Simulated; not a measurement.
Correlation energies from several functionals, in hartree. Species: Cf70+ [Ar] 3d10; Ru3+ [Kr] 4d5. Calculated with a radial shooting solver on a logarithmic mesh with Libxc functionals: non-relativistic Kohn-Sham, PBE, spin-polarised, spherical densities, point nucleus. Every spin shell is full or empty, so the densities are truly spherical. Functionals are evaluated on that one density, not self-consistently.

functional	Cf70+	Ru3+
PW92	-3.8772	-3.9149
VWN5	-3.8877	-3.9331
Chachiyo	-3.8607	-3.8576
PBE	-1.6902	-2.1351
PBEsol	-1.9514	-2.4247
LYP	-1.5888	-2.0491
PW91	-1.9617	-2.3158
OP (B88)	-1.6057	-1.9855
TPSS	-1.6941	-2.1363
r2SCAN	-1.6861	-2.1366
B95	-2.5662	-2.5956
Tao-Mo	-1.6337	-2.0545

Of two timed runs behind this, the shorter needed 0.2 s of wall time and the longer 0.27 s, on one thread (processor not recorded).
